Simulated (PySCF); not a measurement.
Here is a job for PySCF.
```python
from pyscf import gto, scf, dft

mol = gto.M(
    atom='''
Ge    0.17820493   -0.97952960    0.10829729
Br    0.81806829    1.27700871    0.09018701
S    -2.00414445   -0.70869642   -0.39150633
H    -2.26863656   -2.01121513   -0.35795711
''',
    basis='cc-pv(d+d)z',
    verbose=4,
    max_memory=1800,
)

mf = dft.RKS(mol)
mf.xc = 'r2scan'
mf = mf.density_fit(auxbasis='def2-universal-jkfit')
mf.kernel()
```

**Question.** What is the computed HOMO energy (DF-R2SCAN/cc-pV(D+d)Z run with PySCF)?

**Answer.** -6.55 eV

**Question.** Estimate the total energy that DF-R2SCAN/cc-pV(D+d)Z returns for this input.

**Answer.** -5049.918038 Ha

**Question.** Estimate the HOMO-LUMO gap that DF-R2SCAN/cc-pV(D+d)Z returns for this input.

**Answer.** 3.13 eV

**Question.** What is the computed number of basis functions (DF-R2SCAN/cc-pV(D+d)Z)?

**Answer.** 82

**Question.** What is the computed dipole moment (DF-R2SCAN/cc-pV(D+d)Z)?

**Answer.** 2.44 D

**Question.** Give the nuclear repulsion energy at the level DF-R2SCAN/cc-pV(D+d)Z.

**Answer.** 474.6076 Eh
